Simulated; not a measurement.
Reactions of `NB(O)[TeH]`.

Gas-phase electronic energies from the program, PBE0-D4/def2-TZVP geometries. CBS: MP2 limit from def2 TZ/QZ plus the TZ coupled-cluster correction, frozen cores. This one scheme is used for every species. Functionals use def2-TZVPP. Elements past krypton have def2 core potentials. For Ge, Sb, Te outer-core shells are correlated without core-valence functions, which leaves a few kJ/mol of doubt a bond. Scalar relativity is left out up to krypton. One conformer a species, not always the lowest.

```json
{"reaction": "`NB(O)[TeH]` + CH₃NH₂ → `CNB(N)O` + H₂Te", "CCSD/CBS(def2) (kJ/mol)": "-46", "MP2/CBS(def2) (kJ/mol)": "-37", "PBE0-D4 (kJ/mol)": "-45", "CCSD(T)/CBS(def2) (kJ/mol)": "-43"}
{"reaction": "`NB(O)[TeH]` + `C=CC=C` → `C=CC(=C)[TeH]` + `NBO`", "CCSD/CBS(def2) (kJ/mol)": "64", "MP2/CBS(def2) (kJ/mol)": "57", "PBE0-D4 (kJ/mol)": "67", "CCSD(T)/CBS(def2) (kJ/mol)": "61"}
{"reaction": "`NB(O)[TeH]` + `[SbH3]` → `[SbH2][TeH]` + `NBO`", "CCSD/CBS(def2) (kJ/mol)": "-53", "MP2/CBS(def2) (kJ/mol)": "-56", "PBE0-D4 (kJ/mol)": "-51", "CCSD(T)/CBS(def2) (kJ/mol)": "-52"}
{"reaction": "`NB(O)[TeH]` + `CB(C)CN` → `CB(N)[TeH]` + `CB(O)CN`", "CCSD/CBS(def2) (kJ/mol)": "-37", "MP2/CBS(def2) (kJ/mol)": "-39", "PBE0-D4 (kJ/mol)": "-36", "CCSD(T)/CBS(def2) (kJ/mol)": "-39"}
{"reaction": "`NB(O)[TeH]` + `C=C=O` → `O=C=C[TeH]` + `NBO`", "CCSD/CBS(def2) (kJ/mol)": "54", "MP2/CBS(def2) (kJ/mol)": "51", "PBE0-D4 (kJ/mol)": "54", "CCSD(T)/CBS(def2) (kJ/mol)": "52"}
{"reaction": "`NB(O)[TeH]` + `CF` → `NB(O)CF` + H₂Te", "CCSD/CBS(def2) (kJ/mol)": "34", "MP2/CBS(def2) (kJ/mol)": "47", "PBE0-D4 (kJ/mol)": "33", "CCSD(T)/CBS(def2) (kJ/mol)": "36"}
{"reaction": "`NB(O)[TeH]` + `N#CC=C=O` → `N#CB(N)O` + `O=C=C[TeH]`", "CCSD/CBS(def2) (kJ/mol)": "-19", "MP2/CBS(def2) (kJ/mol)": "-17", "PBE0-D4 (kJ/mol)": "-11", "CCSD(T)/CBS(def2) (kJ/mol)": "-19"}
{"reaction": "`NB(O)[TeH]` + `C[O][GeH3]` → `[GeH3][O]C[TeH]` + `NBO`", "CCSD/CBS(def2) (kJ/mol)": "65", "MP2/CBS(def2) (kJ/mol)": "66", "PBE0-D4 (kJ/mol)": "67", "CCSD(T)/CBS(def2) (kJ/mol)": "64"}
{"reaction": "`NB(O)[TeH]` + HCl → `NB(O)Cl` + H₂Te", "CCSD/CBS(def2) (kJ/mol)": "-55", "MP2/CBS(def2) (kJ/mol)": "-49", "PBE0-D4 (kJ/mol)": "-58", "CCSD(T)/CBS(def2) (kJ/mol)": "-53"}
{"reaction": "`NB(O)[TeH]` + NH₃ → `NB(N)O` + H₂Te", "CCSD/CBS(def2) (kJ/mol)": "-41", "MP2/CBS(def2) (kJ/mol)": "-29", "PBE0-D4 (kJ/mol)": "-39", "CCSD(T)/CBS(def2) (kJ/mol)": "-36"}
```

Largest T1 diagnostic: 0.017, for `N#CC=C=O`.

Wall-clock times of runs on species here (2 to 15 atoms): PBE0-D4/def2-TZVPP single point (24 runs), 0.2 to 3.4 s each; PBE0-D4/def2-TZVP relaxation (24 runs), 0.65 to 45 s each; CCSD(T)/def2-TZVPP single point (24 runs), 0.25 s to 13 min each; PBE0-D4/def2-TZVP vibrational analysis (18 runs), 1.5 s to 3.2 min each. They ran on 2 to 4 threads of various AMD EPYC, Arm Neoverse and Intel Xeon processors (where recorded). Some hosts were shared, and the program was a development build.
